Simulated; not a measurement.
H₈OSi₄. Total charge 0; spin multiplicity 1. The bonds changed during the relaxation, so this is another structure than the one it started from.

```xyz
13

Si    0.648   -1.396    1.464
Si    1.320    0.363    0.073
Si   -0.354    0.605   -1.537
O    -1.635   -0.399   -1.285
Si   -2.643    0.833   -0.624
H     0.584   -2.643    0.659
H     1.639   -1.580    2.558
H    -0.684   -1.110    2.052
H     1.498    1.639    0.815
H     2.607    0.030   -0.601
H     0.038    0.689   -2.965
H    -1.853    1.034    0.693
H    -1.165    1.935   -1.302
```

What are the harmonic wavenumbers in cm⁻¹ at PBE0-D4/def2-TZVP (finite differences of forces, unscaled)? (An estimate is asked.)

The calculation gave: 48, 62, 89, 102, 186, 236, 327, 368, 399, 458, 499, 523, 634, 654, 690, 720, 801, 818, 861, 865, 888, 918, 936, 938, 1051, 1823, 1911, 2202, 2218, 2221, 2232, 2233, 2246.

Is this a minimum?

Yes, all 33 modes are real.

Give the ideal-gas thermochemistry at 298.15 K and 1 bar (rigid rotor, harmonic oscillator; point group C1, symmetry number 1).

Zero-point energy 186.4 kJ/mol; H(298) − E = 214.6 kJ/mol; entropy 411.2 J/(mol·K), of which translation 170.2, rotation 121.6, vibration 119.4; G(298) − E = 92.0 kJ/mol. Modes under 100 cm⁻¹ are hindered rotations or soft bends, so the harmonic entropy is rough.

And at 400, 500, 600, 800 and 1000 K?


```tsv
T (K)	H − E (kJ/mol)	S (J/mol/K)	G − E (kJ/mol)
400	231.5	459.8	47.5
500	250.5	502.2	-0.6
600	271.5	540.4	-52.8
800	317.6	606.6	-167.6
1000	367.9	662.6	-294.7
```

Wall times of runs on this molecule (13 atoms): PBE0-D4/def2-TZVP relaxation, 44 s; PBE0-D4/def2-TZVP vibrational analysis, 1.8 min. They ran on 4 threads of AMD EPYC 9B45. The hosts were shared with other jobs. The program was a development build.
